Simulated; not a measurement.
The numbers below are computed, except where a source is named.
Species: Cf12+. Configuration: [Hg] 5f4 6p2.

Code: a radial shooting solver on a logarithmic mesh with Libxc functionals. Model: non-relativistic Kohn-Sham, PBE, spin-unpolarised, spherical densities, point nucleus; relativity is left out, which matters for an element this heavy.

Energy parts (eV):
| part | energy |
|---|---|
| total | -810395.47 |
| kinetic | 810254.23 |
| electron-nucleus | -1904522.57 |
| Hartree | 296785.36 |
| exchange-correlation | -12912.50 |

Orbitals (lengths in bohr, moments of r in powers of bohr; <r^-3> diverges for s and p1/2):
orbital,occ.,eigenvalue (eV),<r^-3>,<r^4>
1s,2,-114761.5,-,2.540e-07
2s,2,-20337.80,-,0.00003933
2p,6,-19726.24,34280,0.00002429
3s,2,-5390.509,-,0.001239
3p,6,-5087.307,7870,0.001068
3d,10,-4520.787,1442,0.0006720
4s,2,-1559.398,-,0.02278
4p,6,-1416.187,2100,0.02309
4d,10,-1148.354,356.9,0.02312
4f,14,-775.0050,95.44,0.02135
5s,2,-499.3755,-,0.3531
5p,6,-440.7463,549.3,0.4090
5d,10,-336.0990,81.94,0.5769
6s,2,-208.9368,-,4.766
5f,4,-208.0151,15.76,1.259
6p,2,-187.2244,147.5,5.979

The highest occupied level is 6p at -187.22 eV. The density falls to 0.001 e/bohr^3 at r = 2.58 bohr.

Time and hardware: the calculation behind this took 3.3 s on one thread (processor not recorded).
